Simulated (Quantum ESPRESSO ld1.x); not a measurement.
Species: Po VIII. Configuration: [Xe] 4f14 5d9.

Method: Dirac Kohn-Sham, BLYP, spin-unpolarised, spherical densities, point nucleus; open shells are shared between the two j in proportion to 2j + 1; computed with ld1.x of Quantum ESPRESSO 7.5.

Energy parts (Ry):
part                      energy
total                  -44473.60
kinetic                 52280.29
electron-nucleus      -112461.32
Hartree                 16517.99
exchange-correlation     -810.57

Orbitals (lengths in bohr, moments of r in powers of bohr; <r^-3> diverges for s and p1/2):
orbital  occ.  eigenvalue (Ry)      <r^2>  <r^-3>
1s1/2       2         -6851.24  0.0003352       -
2s1/2       2         -1240.91   0.005014       -
2p1/2       2         -1192.91   0.003516       -
2p3/2       4         -1012.27   0.004694   25480
3s1/2       2         -306.208    0.03246       -
3p1/2       2         -284.533    0.02944       -
3p3/2       4         -243.945    0.03573    6078
3d3/2       4         -208.621    0.02715    1070
3d5/2       6         -200.052    0.02885   863.9
4s1/2       2         -76.3365     0.1545       -
4p1/2       2         -66.8757     0.1562       -
4p3/2       4         -56.7987     0.1866    1517
4d3/2       4         -41.4599     0.1919   244.3
4d5/2       6         -39.5796     0.2022   192.5
4f5/2       6         -19.6250     0.2152   43.64
4f7/2       8         -19.1843     0.2212   41.26
5s1/2       2         -19.1842     0.7253       -
5p1/2       2         -15.8284     0.8148       -
5p3/2       4         -13.7797     0.9785   306.4
5d3/2     3.6         -8.95482      1.360   37.35
5d5/2     5.4         -8.67215      1.435   29.13

The highest occupied level is 5d5/2 at -117.99 eV. Summed over all electrons, <r^2> = 26.63 bohr^2, which gives a Langevin (diamagnetic) susceptibility term of -21.1 x 10^-6 cm^3/mol.

Time and hardware: the calculation behind this took 1.6 s (wall time) on one thread (processor not recorded).
